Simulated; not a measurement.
Values are calculated unless marked as measured or tabulated.
Rf, configuration [Rn] 5f14 6d2 7s2.

Code: a radial shooting solver on a logarithmic mesh with Libxc functionals. Model: Dirac Kohn-Sham, PBE, spin-unpolarised, spherical densities, point nucleus; open shells are shared between the two j in proportion to 2j + 1.

Energy parts (eV):
| part | energy |
|---|---|
| total | -1055228.94 |
| kinetic | 1416156.00 |
| electron-nucleus | -2840095.50 |
| Hartree | 385224.66 |
| exchange-correlation | -16514.11 |

Orbitals (lengths in bohr, moments of r in powers of bohr):
orbital  occ.  eigenvalue (eV)      <r^2>      <r>
1s1/2       2        -157785.1  0.0001798  0.01119
2s1/2       2        -30953.83   0.002595  0.04609
2p1/2       2        -29930.33   0.001733  0.03659
2p3/2       4        -22719.80   0.002888  0.04864
3s1/2       2        -8105.136    0.01696   0.1211
3p1/2       2        -7646.379    0.01505   0.1129
3p3/2       4        -5932.035    0.02106   0.1344
3d3/2       4        -5255.121    0.01555   0.1151
3d5/2       6        -4937.757    0.01710   0.1211
4s1/2       2        -2208.209    0.07693   0.2607
4p1/2       2        -1995.629    0.07566   0.2574
4p3/2       4        -1522.094     0.1007   0.2977
4d3/2       4        -1200.572    0.09712   0.2904
4d5/2       6        -1118.928     0.1045   0.3016
4f5/2       6        -695.3869    0.09259   0.2827
4f7/2       8        -672.1900    0.09595   0.2880
5s1/2       2        -522.7338     0.3084   0.5249
5p1/2       2        -433.4335     0.3266   0.5389
5p3/2       4        -306.5906     0.4350   0.6224
5d3/2       4        -179.4458     0.5147   0.6732
5d5/2       6        -160.9877     0.5578   0.7008
6s1/2       2         -77.0288      1.457    1.142
6p1/2       2         -49.4525      1.789    1.261
6p3/2       4         -29.0000      2.685    1.541
5f5/2       6         -18.7459      1.042   0.9299
5f7/2       8         -15.7667      1.118   0.9605
7s1/2       2          -5.8840      12.21    3.277
6d3/2     0.8          -2.7077      8.719    2.661
6d5/2     1.2          -1.8365      11.24    2.999

The highest occupied level is 6d5/2 at -1.836 eV. For comparison, the ionisation energy in NIST's Atomic Spectra Database is 6.02 eV (theoretical). In exact Kohn-Sham theory the highest level is minus the ionisation energy, but local and semilocal functionals leave it too shallow, through self-interaction and a potential that decays too fast; potentials with the right tail come closer.

Beside tabulated values, note that spin-unpolarised runs miss the spin-polarisation part of the exchange energy of open shells.

The run behind this took 3.6 s of wall time on one thread (processor not recorded).
